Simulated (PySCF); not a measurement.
PySCF job for C4H10N, SMILES C(C)[N]CC, multiplicity 2, B3LYP/def2-TZVP. The structure is a stationary point at TPSSh-D3(BJ)/def2-SVP. The isomer is the one that the SMILES or the coordinates give; other isomers of the formula were not compared. Other conformers were not sampled.

```python
import numpy as np
from pyscf import gto, scf, dft, lo
from pyscf.data import radii
from pyscf.prop.polarizability import uks as pol

mol = gto.M(
    atom='''
    C     2.45528481    0.00000000    0.38501216
    C     1.20188875   -0.00000000   -0.48319858
    N    -0.00000000   -0.00000000    0.30952915
    C    -1.20188875    0.00000000   -0.48319858
    C    -2.45528481   -0.00000000    0.38501216
    H     2.47266303    0.88949620    1.03307498
    H     2.47266303   -0.88949620    1.03307498
    H     3.36591061   -0.00000000   -0.23440541
    H     1.20053862    0.88088347   -1.16298906
    H     1.20053862   -0.88088347   -1.16298906
    H    -1.20053862   -0.88088347   -1.16298906
    H    -1.20053862    0.88088347   -1.16298906
    H    -2.47266303    0.88949620    1.03307498
    H    -2.47266303   -0.88949619    1.03307498
    H    -3.36591061    0.00000000   -0.23440541
    ''',
    basis='def2-TZVP',
    charge=0,
    spin=1,
    max_memory=1600,
    verbose=4,
)
mf = dft.UKS(mol, xc='b3lyp').density_fit(auxbasis='def2-universal-jkfit')
mf.grids.level = 3
mf.conv_tol = 1e-10
mf.max_cycle = 100
mf.kernel()
fine, coarse = mf.grids, dft.Grids(mol).set(level=1).build(with_non0tab=True)
for _ in range(3):  # follow internal instabilities
    mf.grids = coarse
    mo, _, stable, _ = mf.stability(return_status=True, nroots=4)
    mf.grids = fine
    if stable:
        break
    mf.kernel(mf.make_rdm1(mo, mf.mo_occ))
mf.analyze()

dm = mf.make_rdm1()
dma, dmb = (dm[0], dm[1]) if dm.ndim == 3 else (dm / 2, dm / 2)
S, Zs, sl = mol.intor('int1e_ovlp'), mol.atom_charges(), mol.aoslice_by_atom()[:, 2:]
def atom_sum(d, blocks=sl):
    return np.array([d[p0:p1].sum() for p0, p1 in blocks])
pop = {'Mulliken': (atom_sum(np.diag(dma @ S)), atom_sum(np.diag(dmb @ S)))}
for name, c in (('lowdin', lo.orth_ao(mol, 'lowdin', pre_orth_ao=None)), ('meta_lowdin', lo.orth_ao(mol, 'meta_lowdin'))):
    c = S @ c
    pop[name] = (atom_sum(np.diag(c.T @ dma @ c)), atom_sum(np.diag(c.T @ dmb @ c)))

for name, (a, b) in pop.items():
    print(name, 'charges', (Zs - a - b).round(4), 'spin', (a - b).round(4))
PS, RS = (dma + dmb) @ S, (dma - dmb) @ S
mayer = np.array([[(PS[a:b, c:d] * PS[c:d, a:b].T + RS[a:b, c:d] * RS[c:d, a:b].T).sum() for c, d in sl] for a, b in sl])
c = S @ lo.orth_ao(mol, 'lowdin', pre_orth_ao=None)
wa, wb = c.T @ dma @ c, c.T @ dmb @ c
wiberg = np.array([[2 * (wa[a:b, e:f]**2 + wb[a:b, e:f]**2).sum() for e, f in sl] for a, b in sl])
for i in range(mol.natm):
    for j in range(i):
        if max(mayer[i, j], wiberg[i, j]) > 0.1:
            print(f'bond order {mol.atom_symbol(j)}{j + 1}-{mol.atom_symbol(i)}{i + 1}: Mayer {mayer[i, j]:.3f}, Wiberg (Lowdin) {wiberg[i, j]:.3f}')
# multipoles about the centre of nuclear charge
Zn = np.array([gto.charge(mol.atom_pure_symbol(i)) for i in range(mol.natm)])
O = Zn @ mol.atom_coords() / Zn.sum()
R = mol.atom_coords() - O
with mol.with_common_orig(O):
    r, rr = mol.intor('int1e_r'), mol.intor('int1e_rr').reshape(3, 3, mol.nao, mol.nao)
dip = (Zs @ R - np.einsum('xij,ij->x', r, dma + dmb)) * 2.541746473
q2 = np.einsum('a,ax,ay->xy', Zs, R, R) - np.einsum('xyij,ij->xy', rr, dma + dmb)
quad = (1.5 * q2 - 0.5 * np.trace(q2) * np.eye(3)) * 1.3450342
print('dipole / D', dip.round(4), 'traceless quadrupole (Buckingham) / D A', quad.round(4))
# charges fitted to the electrostatic potential on shells of 1.4 to 2.0 van der Waals radii
rv = radii.VDW[Zn]
leb = dft.LebedevGrid.MakeAngularGrid(50)[:, :3]
pts = np.vstack([p for s in (1.4, 1.6, 1.8, 2.0) for i in range(mol.natm) for p in [mol.atom_coord(i) + s * rv[i] * leb]
                 for p in [p[(np.linalg.norm(p[:, None] - mol.atom_coords(), axis=2) >= s * rv - 1e-6).all(1)]]])
A = 1 / np.linalg.norm(pts[:, None] - mol.atom_coords(), axis=2)
V = A @ Zs - np.hstack([np.einsum('gij,ij->g', mol.intor('int1e_grids', grids=p), dma + dmb) for p in np.array_split(pts, 40)])
n = mol.natm
esp = np.linalg.solve(np.block([[A.T @ A, np.ones((n, 1))], [np.ones((1, n)), np.zeros((1, 1))]]), np.r_[A.T @ V, mol.charge])[:n]
print('ESP charges', esp.round(4))
p = pol.Polarizability(mf)
p.max_cycle_cphf = 60
try:
    alpha = p.polarizability()
except RuntimeError as err:
    print('polarisability failed:', err)
```

Program output:

```
[...]
 ** Mulliken pop       alpha | beta **
pop of  0 C 1s        0.99994 | 0.99994
pop of  0 C 2s        0.51600 | 0.51611
pop of  0 C 3s        0.00119 | 0.00120
pop of  0 C 4s        0.00059 | 0.00066
pop of  0 C 5s        0.00003 | 0.00004
pop of  0 C 2px       0.52483 | 0.52402
pop of  0 C 2py       0.56532 | 0.56472
pop of  0 C 2pz       0.54532 | 0.54487
pop of  0 C 3px       0.00197 | 0.00212
pop of  0 C 3py       0.00103 | 0.00101
pop of  0 C 3pz       0.00141 | 0.00144
pop of  0 C 4px       0.00026 | 0.00028
pop of  0 C 4py       0.00014 | 0.00008
pop of  0 C 4pz       0.00015 | 0.00015
pop of  0 C 3dxy      0.00003 | 0.00002
pop of  0 C 3dyz      0.00070 | 0.00061
pop of  0 C 3dz^2     0.00003 | 0.00003
pop of  0 C 3dxz      0.00085 | 0.00088
pop of  0 C 3dx2-y2    0.00068 | 0.00070
pop of  0 C 4dxy      0.00007 | 0.00003
pop of  0 C 4dyz      0.00019 | 0.00017
pop of  0 C 4dz^2     0.00006 | 0.00006
pop of  0 C 4dxz      0.00010 | 0.00010
pop of  0 C 4dx2-y2    0.00015 | 0.00016
pop of  0 C 4f-3      0.00003 | 0.00002
pop of  0 C 4f-2      0.00002 | 0.00001
pop of  0 C 4f-1      0.00003 | 0.00001
pop of  0 C 4f+0      0.00002 | 0.00002
pop of  0 C 4f+1      0.00001 | 0.00001
pop of  0 C 4f+2      0.00109 | 0.00111
pop of  0 C 4f+3      0.00001 | 0.00001
pop of  1 C 1s        0.99995 | 0.99994
pop of  1 C 2s        0.49705 | 0.50429
pop of  1 C 3s        0.00170 | 0.00171
pop of  1 C 4s        0.00054 | 0.00058
pop of  1 C 5s        0.00005 | 0.00006
pop of  1 C 2px       0.46273 | 0.47610
pop of  1 C 2py       0.54540 | 0.56219
pop of  1 C 2pz       0.50054 | 0.51183
pop of  1 C 3px       0.00174 | 0.00177
pop of  1 C 3py       0.00188 | 0.00099
pop of  1 C 3pz       0.00198 | 0.00191
pop of  1 C 4px       0.00034 | 0.00033
pop of  1 C 4py       0.00018 | 0.00010
pop of  1 C 4pz       0.00019 | 0.00019
pop of  1 C 3dxy      0.00112 | 0.00020
pop of  1 C 3dyz      0.00117 | 0.00057
pop of  1 C 3dz^2     0.00044 | 0.00053
pop of  1 C 3dxz      0.00097 | 0.00105
pop of  1 C 3dx2-y2    0.00085 | 0.00087
pop of  1 C 4dxy      0.00006 | 0.00003
pop of  1 C 4dyz      0.00011 | 0.00011
pop of  1 C 4dz^2     0.00007 | 0.00008
pop of  1 C 4dxz      0.00015 | 0.00016
pop of  1 C 4dx2-y2    0.00012 | 0.00012
pop of  1 C 4f-3      0.00003 | 0.00003
pop of  1 C 4f-2      0.00001 | 0.00000
pop of  1 C 4f-1      0.00003 | 0.00002
pop of  1 C 4f+0      0.00004 | 0.00003
pop of  1 C 4f+1      0.00002 | 0.00002
pop of  1 C 4f+2      0.00097 | 0.00094
pop of  1 C 4f+3      0.00006 | 0.00006
pop of  2 N 1s        0.99995 | 0.99996
pop of  2 N 2s        0.77194 | 0.74482
pop of  2 N 3s        0.00491 | 0.00544
pop of  2 N 4s        0.00010 | 0.00011
pop of  2 N 5s        0.00002 | 0.00002
pop of  2 N 2px       0.55377 | 0.53377
pop of  2 N 2py       0.94013 | 0.09565
pop of  2 N 2pz       0.77223 | 0.76580
pop of  2 N 3px       0.00162 | 0.00162
pop of  2 N 3py       0.00662 | 0.00041
pop of  2 N 3pz       0.00374 | 0.00525
pop of  2 N 4px       0.00008 | 0.00009
pop of  2 N 4py       0.00024 | 0.00003
pop of  2 N 4pz       0.00041 | 0.00048
pop of  2 N 3dxy      0.00003 | 0.00002
pop of  2 N 3dyz      0.00082 | 0.00037
pop of  2 N 3dz^2     0.00120 | 0.00078
pop of  2 N 3dxz      0.00177 | 0.00167
pop of  2 N 3dx2-y2    0.00079 | 0.00125
pop of  2 N 4dxy      0.00007 | 0.00006
pop of  2 N 4dyz      0.00001 | 0.00001
pop of  2 N 4dz^2     0.00005 | 0.00004
pop of  2 N 4dxz      0.00006 | 0.00006
pop of  2 N 4dx2-y2    0.00011 | 0.00007
pop of  2 N 4f-3      0.00002 | 0.00001
pop of  2 N 4f-2      0.00000 | 0.00000
pop of  2 N 4f-1      0.00002 | 0.00001
pop of  2 N 4f+0      0.00007 | 0.00003
pop of  2 N 4f+1      0.00002 | 0.00001
pop of  2 N 4f+2      0.00018 | 0.00027
pop of  2 N 4f+3      0.00004 | 0.00015
pop of  3 C 1s        0.99995 | 0.99994
pop of  3 C 2s        0.49705 | 0.50429
pop of  3 C 3s        0.00170 | 0.00171
pop of  3 C 4s        0.00054 | 0.00058
pop of  3 C 5s        0.00005 | 0.00006
pop of  3 C 2px       0.46273 | 0.47610
pop of  3 C 2py       0.54540 | 0.56219
pop of  3 C 2pz       0.50054 | 0.51183
pop of  3 C 3px       0.00174 | 0.00177
pop of  3 C 3py       0.00188 | 0.00099
pop of  3 C 3pz       0.00198 | 0.00191
pop of  3 C 4px       0.00034 | 0.00033
pop of  3 C 4py       0.00018 | 0.00010
pop of  3 C 4pz       0.00019 | 0.00019
pop of  3 C 3dxy      0.00112 | 0.00020
pop of  3 C 3dyz      0.00117 | 0.00057
pop of  3 C 3dz^2     0.00044 | 0.00053
pop of  3 C 3dxz      0.00097 | 0.00105
pop of  3 C 3dx2-y2    0.00085 | 0.00087
pop of  3 C 4dxy      0.00006 | 0.00003
pop of  3 C 4dyz      0.00011 | 0.00011
pop of  3 C 4dz^2     0.00007 | 0.00008
pop of  3 C 4dxz      0.00015 | 0.00016
pop of  3 C 4dx2-y2    0.00012 | 0.00012
pop of  3 C 4f-3      0.00003 | 0.00003
pop of  3 C 4f-2      0.00001 | 0.00000
pop of  3 C 4f-1      0.00003 | 0.00002
pop of  3 C 4f+0      0.00004 | 0.00003
pop of  3 C 4f+1      0.00002 | 0.00002
pop of  3 C 4f+2      0.00097 | 0.00094
pop of  3 C 4f+3      0.00006 | 0.00006
pop of  4 C 1s        0.99994 | 0.99994
pop of  4 C 2s        0.51600 | 0.51611
pop of  4 C 3s        0.00119 | 0.00120
pop of  4 C 4s        0.00059 | 0.00066
pop of  4 C 5s        0.00003 | 0.00004
pop of  4 C 2px       0.52483 | 0.52402
pop of  4 C 2py       0.56532 | 0.56472
pop of  4 C 2pz       0.54532 | 0.54487
pop of  4 C 3px       0.00197 | 0.00212
pop of  4 C 3py       0.00103 | 0.00101
pop of  4 C 3pz       0.00141 | 0.00144
pop of  4 C 4px       0.00026 | 0.00028
pop of  4 C 4py       0.00014 | 0.00008
pop of  4 C 4pz       0.00015 | 0.00015
pop of  4 C 3dxy      0.00003 | 0.00002
pop of  4 C 3dyz      0.00070 | 0.00061
pop of  4 C 3dz^2     0.00003 | 0.00003
pop of  4 C 3dxz      0.00085 | 0.00088
pop of  4 C 3dx2-y2    0.00068 | 0.00070
pop of  4 C 4dxy      0.00007 | 0.00003
pop of  4 C 4dyz      0.00019 | 0.00017
pop of  4 C 4dz^2     0.00006 | 0.00006
pop of  4 C 4dxz      0.00010 | 0.00010
pop of  4 C 4dx2-y2    0.00015 | 0.00016
pop of  4 C 4f-3      0.00003 | 0.00002
pop of  4 C 4f-2      0.00002 | 0.00001
pop of  4 C 4f-1      0.00003 | 0.00001
pop of  4 C 4f+0      0.00002 | 0.00002
pop of  4 C 4f+1      0.00001 | 0.00001
pop of  4 C 4f+2      0.00109 | 0.00111
pop of  4 C 4f+3      0.00001 | 0.00001
pop of  5 H 1s        0.44045 | 0.44041
pop of  5 H 2s        0.00228 | 0.00226
pop of  5 H 3s        0.00122 | 0.00120
pop of  5 H 2px       0.00002 | 0.00002
pop of  5 H 2py       0.00021 | 0.00020
pop of  5 H 2pz       0.00015 | 0.00015
pop of  6 H 1s        0.44045 | 0.44041
pop of  6 H 2s        0.00228 | 0.00226
pop of  6 H 3s        0.00122 | 0.00120
pop of  6 H 2px       0.00002 | 0.00002
pop of  6 H 2py       0.00021 | 0.00020
pop of  6 H 2pz       0.00015 | 0.00015
pop of  7 H 1s        0.44371 | 0.44506
pop of  7 H 2s        0.00184 | 0.00187
pop of  7 H 3s        0.00113 | 0.00113
pop of  7 H 2px       0.00029 | 0.00029
pop of  7 H 2py       0.00002 | 0.00002
pop of  7 H 2pz       0.00010 | 0.00010
pop of  8 H 1s        0.47127 | 0.42432
pop of  8 H 2s        0.00234 | 0.00221
pop of  8 H 3s        0.00131 | 0.00122
pop of  8 H 2px       0.00013 | 0.00007
pop of  8 H 2py       0.00029 | 0.00024
pop of  8 H 2pz       0.00017 | 0.00017
pop of  9 H 1s        0.47127 | 0.42432
pop of  9 H 2s        0.00234 | 0.00221
pop of  9 H 3s        0.00131 | 0.00122
pop of  9 H 2px       0.00013 | 0.00007
pop of  9 H 2py       0.00029 | 0.00024
pop of  9 H 2pz       0.00017 | 0.00017
pop of  10 H 1s        0.47127 | 0.42432
pop of  10 H 2s        0.00234 | 0.00221
pop of  10 H 3s        0.00131 | 0.00122
pop of  10 H 2px       0.00013 | 0.00007
pop of  10 H 2py       0.00029 | 0.00024
pop of  10 H 2pz       0.00017 | 0.00017
pop of  11 H 1s        0.47127 | 0.42432
pop of  11 H 2s        0.00234 | 0.00221
pop of  11 H 3s        0.00131 | 0.00122
pop of  11 H 2px       0.00013 | 0.00007
pop of  11 H 2py       0.00029 | 0.00024
pop of  11 H 2pz       0.00017 | 0.00017
pop of  12 H 1s        0.44045 | 0.44041
pop of  12 H 2s        0.00228 | 0.00226
pop of  12 H 3s        0.00122 | 0.00120
pop of  12 H 2px       0.00002 | 0.00002
pop of  12 H 2py       0.00021 | 0.00020
pop of  12 H 2pz       0.00015 | 0.00015
pop of  13 H 1s        0.44045 | 0.44041
pop of  13 H 2s        0.00228 | 0.00226
pop of  13 H 3s        0.00122 | 0.00120
pop of  13 H 2px       0.00002 | 0.00002
pop of  13 H 2py       0.00021 | 0.00020
pop of  13 H 2pz       0.00015 | 0.00015
pop of  14 H 1s        0.44371 | 0.44506
pop of  14 H 2s        0.00184 | 0.00187
pop of  14 H 3s        0.00113 | 0.00113
pop of  14 H 2px       0.00029 | 0.00029
pop of  14 H 2py       0.00002 | 0.00002
pop of  14 H 2pz       0.00010 | 0.00010
In total            21.00000 | 20.00000
 [note: PySCF takes these on meta-Lowdin orbitals]
 ** Mulliken atomic charges   ( Nelec_alpha | Nelec_beta ) **
charge of  0C =     -0.32287  (     3.16227      3.16060 )
charge of  1C =     -0.08732  (     3.02049      3.06683 )
charge of  2N =     -0.21929  (     4.06101      3.15827 )
charge of  3C =     -0.08732  (     3.02049      3.06683 )
charge of  4C =     -0.32287  (     3.16227      3.16060 )
charge of  5H =      0.11143  (     0.44432      0.44424 )
charge of  6H =      0.11143  (     0.44432      0.44424 )
charge of  7H =      0.10446  (     0.44707      0.44847 )
charge of  8H =      0.09625  (     0.47551      0.42824 )
charge of  9H =      0.09625  (     0.47551      0.42824 )
charge of  10H =      0.09625  (     0.47551      0.42824 )
charge of  11H =      0.09625  (     0.47551      0.42824 )
charge of  12H =      0.11143  (     0.44432      0.44424 )
charge of  13H =      0.11143  (     0.44432      0.44424 )
charge of  14H =      0.10446  (     0.44707      0.44847 )
Dipole moment(X, Y, Z, Debye): -0.00000, -0.00000, -1.53520
Mulliken charges [-0.2725 -0.104  -0.2137 -0.104  -0.2725  0.1024  0.1024  0.0965  0.091
  0.091   0.091   0.091   0.1024  0.1024  0.0965] spin [ 1.20e-03 -5.79e-02  8.84e-01 -5.79e-02  1.20e-03  2.00e-04  2.00e-04
 -2.20e-03  5.83e-02  5.83e-02  5.83e-02  5.83e-02  2.00e-04  2.00e-04
 -2.20e-03]
lowdin charges [-0.3131 -0.3576  0.1105 -0.3576 -0.3131  0.1195  0.1195  0.1166  0.1299
  0.1299  0.1299  0.1299  0.1195  0.1195  0.1166] spin [-1.400e-03  5.480e-02  7.618e-01  5.480e-02 -1.400e-03 -1.000e-04
 -1.000e-04 -1.000e-03  3.340e-02  3.340e-02  3.340e-02  3.340e-02
 -1.000e-04 -1.000e-04 -1.000e-03]
meta_lowdin charges [-0.3229 -0.0873 -0.2193 -0.0873 -0.3229  0.1114  0.1114  0.1045  0.0963
  0.0963  0.0963  0.0963  0.1114  0.1114  0.1045] spin [ 1.700e-03 -4.630e-02  9.027e-01 -4.630e-02  1.700e-03  1.000e-04
  1.000e-04 -1.400e-03  4.730e-02  4.730e-02  4.730e-02  4.730e-02
  1.000e-04  1.000e-04 -1.400e-03]
bond order C1-C2: Mayer 0.987, Wiberg (Lowdin) 1.305
bond order C1-N3: Mayer -0.063, Wiberg (Lowdin) 0.142
bond order C2-N3: Mayer 1.032, Wiberg (Lowdin) 1.472
bond order C2-C4: Mayer 0.015, Wiberg (Lowdin) 0.212
bond order N3-C4: Mayer 1.032, Wiberg (Lowdin) 1.472
bond order N3-C5: Mayer -0.063, Wiberg (Lowdin) 0.142
bond order C4-C5: Mayer 0.987, Wiberg (Lowdin) 1.305
bond order C1-H6: Mayer 0.973, Wiberg (Lowdin) 0.908
bond order C1-H7: Mayer 0.973, Wiberg (Lowdin) 0.908
bond order C1-H8: Mayer 0.970, Wiberg (Lowdin) 0.908
bond order C2-H9: Mayer 0.940, Wiberg (Lowdin) 0.843
bond order C2-H10: Mayer 0.940, Wiberg (Lowdin) 0.843
bond order C4-H11: Mayer 0.940, Wiberg (Lowdin) 0.843
bond order C4-H12: Mayer 0.940, Wiberg (Lowdin) 0.843
bond order C5-H13: Mayer 0.973, Wiberg (Lowdin) 0.908
bond order C5-H14: Mayer 0.973, Wiberg (Lowdin) 0.908
bond order C5-H15: Mayer 0.970, Wiberg (Lowdin) 0.908
dipole / D [-0.     -0.     -1.5352] traceless quadrupole (Buckingham) / D A [[ 1.5504  0.     -0.    ]
 [ 0.      0.645  -0.    ]
 [-0.     -0.     -2.1954]]
ESP charges [-0.5296  0.5988 -0.558   0.5988 -0.5296  0.1283  0.1283  0.1021 -0.0745
 -0.0745 -0.0745 -0.0745  0.1283  0.1283  0.1021]
Isotropic polarizability 60.699446318
Polarizability anisotropy 20.4816829556
```

The run converged.

Cost: roughly 7 core-minutes.
